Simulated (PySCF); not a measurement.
The PySCF input for chloroform in a triplet state, an excited state of this molecule, with the C–H bond stretched well past its equilibrium length:
```python
from pyscf import gto, scf, dft

mol = gto.M(
    atom='''
Cl   -0.80000000    1.48110000   -0.43510000
C     0.00290000    0.00110000    0.11580000
Cl   -0.90250000   -1.42970000   -0.40560000
Cl    1.66890000   -0.06370000   -0.48340000
H     0.03891000    0.01423000    1.53618000
''',
    basis='3-21g',
    spin=2,
    verbose=4,
)

mf = dft.UKS(mol)
mf.xc = 'b3lyp'
mf.kernel()
mf.analyze()
```

**Question.** Predict the number of basis functions from B3LYP/3-21G (PySCF).

**Answer.** 50

**Question.** Estimate the HOMO energy that B3LYP/3-21G returns for this input.

**Answer.** -3.39 eV

**Question.** Estimate the total energy that B3LYP/3-21G returns for this input.

**Answer.** -1412.2017 Eh

**Question.** What nuclear repulsion energy does B3LYP/3-21G give?

**Answer.** 261.5418 Eh

**Question.** Give the <S^2> at the level B3LYP/3-21G.

**Answer.** 2.003

These values belong to the state on which the SCF converged, which isn't shown to be the lowest triplet. The ground state of chloroform is a singlet.
